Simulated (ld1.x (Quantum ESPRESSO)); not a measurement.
**Building the PAW potential for arsenic (PBE, non-relativistic).**

Input for ld1.x (Quantum ESPRESSO) 7.5:

```
&input
   title='As', zed=33., rel=0, dft='PBE', iswitch=3,
   config='[Ar] 3d10 4s2 4p2',
   nld=2, rlderiv=2.15, eminld=-4.0, emaxld=5.0, deld=0.02
 /
 &inputp
   pseudotype=3, lpaw=.true., tm=.true., lloc=-1, rcloc=0.95,
   nlcc=.true., new_core_ps=.true., rcore=1.15,
   which_augfun='BESSEL', rmatch_augfun=0.70,
   file_pseudopw='As.UPF', file_wfcaegen='ae.wfc', file_wfcncgen='nc.wfc', file_beta='beta', file_chi='chi', file_wfcusgen='us.wfc'
 /
4
4S  1  0   2.00   0.00  1.00  1.15  0.0
4S  1  0   0.00  -1.25  1.00  1.15  0.0
4P  2  1   2.00   0.00  1.45  1.95  0.0
4P  2  1   0.00   3.40  1.45  1.95  0.0
 &test
   configts(1)='4s2 4p2'
 /
```

Command:

```bash
ld1.x < As.in > As.out
```

Resulting log (shortened: banner, matrices, multipoles, cross overlaps and the repeated all-electron block are left out):

```
[... start of the log left out ...]
     s(2S/2S) =  1.000000  <r> =   0.2067  <r2> =    0.0503  r(max) =   0.1744
     s(2P/2P) =  1.000000  <r> =   0.1788  <r2> =    0.0391  r(max) =   0.1375
     s(3S/3S) =  1.000000  <r> =   0.6091  <r2> =    0.4274  r(max) =   0.5305
     s(3P/3P) =  1.000000  <r> =   0.6218  <r2> =    0.4541  r(max) =   0.5239
     s(3D/3D) =  1.000000  <r> =   0.6741  <r2> =    0.5734  r(max) =   0.4740
     s(4S/4S) =  1.000000  <r> =   1.9053  <r2> =    4.1500  r(max) =   1.6136
     s(4P/4P) =  1.000000  <r> =   2.3202  <r2> =    6.2394  r(max) =   1.9222

     ------------------------ End of All-electron run ------------------------

     --------------------- Generating PAW atomic setup --------------------

      Generating local potential from pseudized AE potential:
      Matching radius rcloc =   0.9500

      Local pseudo, rcloc= 0.955 Estimated cut-off energy=    26.62 Ry

      Computing core charge for nlcc:

       r > 1.15 : true rho core
      Core charge pseudized with two Bessel functions
      Integrated core pseudo-charge :  12.48
      Wfc-us  4S rcutus= 1.137  Estimated cut-off energy=    89.53 Ry
      Wfc-us  4S rcutus= 1.137  Estimated cut-off energy=    89.94 Ry
      Wfc-us  4P rcutus= 1.971  Estimated cut-off energy=    19.38 Ry
      Wfc-us  4P rcutus= 1.971  Estimated cut-off energy=    34.44 Ry

     Required augmentation: BESSEL   radius:    0.700000
     Suggested rho cutoff for augmentation: 108.96 Ry

 %%%%%%%%%%%%%%%%%%%%%%%%%%%%%%%%%%%%%%%%%%%%%%%%%%%%%%%%%%%%%%%%%%%%%%%%%%%%%%
     Error in routine new_paw_hamiltonian (1):
     negative rho
 %%%%%%%%%%%%%%%%%%%%%%%%%%%%%%%%%%%%%%%%%%%%%%%%%%%%%%%%%%%%%%%%%%%%%%%%%%%%%%

     stopping ...
```

The run stopped because the spherical valence density built from the smooth waves and the augmentation charge turned negative at some radius.

The run took about 0.14 s on one core of a shared server CPU.
